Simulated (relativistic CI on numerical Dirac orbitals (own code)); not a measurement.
Electric-dipole transitions in Md LXXV

Computed by Dirac-Coulomb-Breit CI, KLI orbitals optimised for each configuration, model QED, unscaled Slater integrals (own radial code, finite nucleus).

Configurations in the expansion (outside the closed core [Ne]): 3s2 3p6 3d9, 3s2 3p5 3d10, 3s 3p6 3d10, 3s2 3p6 3d8 4s, 3s2 3p6 3d8 4p, 3s2 3p4 3d10 4s, 3s2 3p6 3d8 4d, 3s2 3p5 3d9 4s, 3s2 3p6 3d8 4f, 3s2 3p4 3d10 4p, 3s2 3p6 3d7 4s2, 3s2 3p4 3d10 4d, 3s2 3p5 3d9 4p, 3s 3p5 3d10 4s, 3s2 3p6 3d7 4s 4p, 3s2 3p5 3d9 4d. Levels of other configurations are missing.

```
λ vac (Å)                        Lower                         Upper   A (s⁻¹)  log gf  S velocity/length
   2.6162       3s2 3p6 3d9 2D_5/2 [1]  3s2 3p6 3d8 4f 2F°_7/2 [177]  5.66e+14    0.67               0.96
   2.6238       3s2 3p6 3d9 2D_5/2 [1]  3s2 3p6 3d8 4f 2F°_7/2 [168]  6.62e+14    0.74               0.96
   2.6240       3s2 3p6 3d9 2D_5/2 [1]  3s2 3p6 3d8 4f 2D°_5/2 [167]  1.04e+15    0.81               0.96
   2.6342       3s2 3p6 3d9 2D_5/2 [1]  3s2 3p6 3d8 4f 2D°_3/2 [156]  2.77e+14    0.06               0.96
   2.6356       3s2 3p6 3d9 2D_5/2 [1]  3s2 3p6 3d8 4f 2P°_3/2 [154]  3.85e+14    0.21               0.95
   2.9263       3s2 3p6 3d9 2D_3/2 [2]  3s2 3p5 3d9 4s 2F°_5/2 [104]  1.03e+14   -0.10               0.96
   2.9500       3s2 3p6 3d9 2D_5/2 [1]   3s2 3p5 3d9 4s 2F°_7/2 [48]  9.89e+13    0.01               0.95
   5.8538       3s2 3p6 3d9 2D_3/2 [2]      3s2 3p5 3d10 2P°_1/2 [4]  7.83e+13   -0.09               0.89
   6.3979     3s2 3p5 3d10 2P°_3/2 [3]        3s 3p6 3d10 2S_1/2 [5]  8.47e+13    0.02               0.97
   13.799  3s2 3p6 3d8 4p 4D°_7/2 [11]    3s2 3p5 3d9 4p 4P_5/2 [86]  1.23e+13    0.32               0.92
   13.840    3s2 3p6 3d8 4s 2F_7/2 [7]   3s2 3p5 3d9 4s 2D°_5/2 [52]  1.04e+13    0.25               0.92
   13.849  3s2 3p6 3d8 4p 2G°_9/2 [12]    3s2 3p5 3d9 4p 2F_7/2 [84]  7.27e+12    0.22               0.91
   13.862    3s2 3p6 3d8 4s 4F_9/2 [6]   3s2 3p5 3d9 4s 4D°_7/2 [51]  8.79e+12    0.31               0.91
   14.065       3s2 3p6 3d9 2D_5/2 [1]      3s2 3p5 3d10 2P°_3/2 [3]  5.80e+12   -0.16               0.77
   15.661  3s2 3p6 3d8 4p 2F°_5/2 [14]    3s2 3p6 3d8 4d 2G_7/2 [61]  9.10e+12    0.43               1.04
   15.692  3s2 3p6 3d8 4p 2G°_9/2 [12]    3s2 3p6 3d8 4d 2G_9/2 [58]  4.78e+12    0.25               1.00
   15.717  3s2 3p6 3d8 4p 4G°_7/2 [24]   3s2 3p6 3d8 4d 4H_9/2 [108]  9.76e+12    0.56               1.06
   15.743  3s2 3p6 3d8 4p 2G°_9/2 [12]   3s2 3p6 3d8 4d 2H_11/2 [57]  9.73e+12    0.64               1.07
   15.775  3s2 3p6 3d8 4p 4D°_7/2 [11]    3s2 3p6 3d8 4d 4F_7/2 [56]  5.26e+12    0.20               1.01
   15.784  3s2 3p6 3d8 4p 2H°_9/2 [28]  3s2 3p6 3d8 4d 2I_11/2 [114]  9.69e+12    0.64               1.08
   16.898   3s2 3p6 3d8 4s 2G_9/2 [20]   3s2 3p6 3d8 4p 2G°_9/2 [81]  5.13e+12    0.34               0.99
   16.987    3s2 3p6 3d8 4s 2D_5/2 [8]   3s2 3p6 3d8 4p 2F°_7/2 [41]  7.12e+12    0.39               1.03
   16.987    3s2 3p6 3d8 4s 4F_9/2 [6]   3s2 3p6 3d8 4p 4F°_9/2 [37]  4.49e+12    0.29               1.00
   17.077   3s2 3p6 3d8 4s 4P_5/2 [18]   3s2 3p6 3d8 4p 4D°_7/2 [71]  6.96e+12    0.39               1.04
   17.078   3s2 3p6 3d8 4s 4F_7/2 [16]   3s2 3p6 3d8 4p 4G°_9/2 [64]  8.22e+12    0.56               1.05
   17.092    3s2 3p6 3d8 4s 4F_9/2 [6]  3s2 3p6 3d8 4p 4G°_11/2 [35]  8.16e+12    0.63               1.06
   17.100    3s2 3p6 3d8 4s 2F_7/2 [7]   3s2 3p6 3d8 4p 2F°_7/2 [38]  4.88e+12    0.23               1.00
   17.104    3s2 3p6 3d8 4s 2F_7/2 [7]   3s2 3p6 3d8 4p 4F°_9/2 [37]  3.24e+12    0.15               1.04
   17.112    3s2 3p6 3d8 4s 2F_7/2 [7]   3s2 3p6 3d8 4p 2D°_5/2 [36]  6.55e+12    0.24               0.97
   17.144   3s2 3p6 3d8 4s 2G_9/2 [20]  3s2 3p6 3d8 4p 2H°_11/2 [73]  8.12e+12    0.63               1.06
```

Terms are leading LS components. Brackets give the number of a level in order of energy, since labels repeat. The list gives strong lines, with weight on those to low levels, among the lowest 200 of 694 levels, so that lines to higher ones, which can be the strongest, are missing. Levels whose partners in the same complex of configurations lie outside the list can be far off, and so can their lines. Rates are taken at the computed energies, electric ones in the length gauge. A velocity-to-length ratio far from 1 marks an uncertain rate.

At this charge energies of transitions that change n are usually good to better than 1 %, and those within a shell (Δn = 0) to a few per cent.

Problem. From the table, what is the radiative lifetime of 3s2 3p6 3d8 4p 4F°_9/2?

Solution. The listed rates from this level add up to about 7.74e+12 s⁻¹, 100 % of its decay; with all channels τ = 1.29e-13 s.

LS names give the leading component of a level, which can be under half, so a name can repeat, a term be missing and a line seem to break the LS rules.

Run time: the calculation behind this needed 1.6 s (wall time) on one thread (processor not recorded).
